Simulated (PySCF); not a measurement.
# Diatomic cations of At with the chalcogens

PBE0 with double-zeta basis sets in PySCF, for the lowest determinant that a PBE0 search found; no spin–orbit coupling. De refers to high-spin ground-configuration atoms (the charge goes to the atom of lower measured ionisation energy or higher electron affinity, which is not always the lowest computed limit). A positive dipole points towards At; it is taken about the centre of mass and depends on that origin.

```tsv
M	basis	charged atom	state (unpaired electrons)	Re (Å)	ωe (cm⁻¹)	De (eV)	μ (D)
O	def2-SVP	At+	triplet (π ↑↑)	1.941	739	n/a	1.92
S	def2-SVP	At+	triplet (π ↑↑)	2.345	427	n/a	-1.27
Se	def2-SVP	At+	triplet (π ↑↑)	2.467	281	n/a	-1.15
Te	def2-SVP	Te+	triplet (π ↑↑)	2.670	217	n/a	-2.19
```

The shortest bond is that of AtO⁺ (1.941 Å), the longest that of TeAt⁺ (2.670 Å).

De is n/a where a free atom or ion gave no sound limit at this level.

Down a group bonds as a rule get longer and wavenumbers fall, partly through the reduced mass; this series shows no clear exception.

Spin–orbit coupling is left out, which matters for elements this heavy, above all for dissociation energies. States were picked by a PBE0 search and need not be the measured ground states.
